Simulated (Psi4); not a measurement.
Someone meant to run M06-2X/def2-SV(P) (Psi4) on H₂O₄W (SMILES [O]=[W](=[O])([OH])[OH]), singlet, at a GFN2-xTB geometry (such geometries of metal compounds can be far from the true shape) (core potentials on W).

The Psi4 input:
```
memory 2 GB

molecule mol {
0 1
W     0.04245152    0.00010856    0.00617511
O     1.16227353    0.78461633   -0.99567295
O     0.83435974   -0.77951039    1.28610829
O    -0.90205874   -1.26075159
H    -1.13046067   -2.02030589   -1.54734730
O    -1.15412496    1.25549336    0.69476301
H    -1.53454846    2.01349073    1.15968831
}

set basis def2-sv(p)
set reference rks

energy('m06-2x')
print_variables()
```

Output, abridged:

```
Traceback (most recent call last):
  File "psi4", line 375, in <module>
  File "<string>", line 15, in <module>
  File "site-packages/psi4/driver/molutil.py", line 285, in geometry
  File "site-packages/qcelemental/molparse/from_string.py", line 263, in from_string
  File "site-packages/qcelemental/molparse/from_string.py", line 237, in from_string
  File "site-packages/qcelemental/molparse/from_string.py", line 218, in parse_as_psi4_ish

qcelemental.exceptions.MoleculeFormatError: Unprocessable Molecule remnants under [psi4, xyz, xyz+, psi4+]:
O    -0.90205874   -1.26075159

Printing out the relevant lines from the Psithon --> Python processed input file:
    from psi4.driver.wrapper_database import database, db, DB_RGT, DB_RXN
    from psi4.driver.wrapper_autofrag import auto_fragments
    psi4_io = core.IOManager.shared_object()
    core.set_memory_bytes(2000000000)

--> mol = geometry("""
    0 1
    W     0.04245152    0.00010856    0.00617511
    O     1.16227353    0.78461633   -0.99567295
    O     0.83435974   -0.77951039    1.28610829
    O    -0.90205874   -1.26075159

!------------------------------------------------------------------!
!                                                                  !
!  Unprocessable Molecule remnants under [psi4, xyz, xyz+, psi4+]: !
! O    -0.90205874   -1.26075159                                   !
!                                                                  !
!------------------------------------------------------------------!
```

Task: Diagnose this run.

Result: The z coordinate of atom 4 was lost. The program stops before any SCF cycle: `qcelemental.exceptions.MoleculeFormatError: Unprocessable Molecule remnants under [psi4, xyz, xyz+, psi4+]:`. Mend: give three coordinates.
```diff
 0 1
-W     0.04245152    0.00010856    0.00617511
-O     1.16227353    0.78461633   -0.99567295
-O     0.83435974   -0.77951039    1.28610829
-O    -0.90205874   -1.26075159
-H    -1.13046067   -2.02030589   -1.54734730
-O    -1.15412496    1.25549336    0.69476301
-H    -1.53454846    2.01349073    1.15968831
+  W     0.042452    0.000109    0.006175
+  O     1.162274    0.784616   -0.995673
+  O     0.834360   -0.779510    1.286108
+  O    -0.902059   -1.260752   -0.993861
+  H    -1.130461   -2.020306   -1.547347
+  O    -1.154125    1.255493    0.694763
+  H    -1.534548    2.013491    1.159688
 }
```
The mended run converges to -368.79873 Eh.
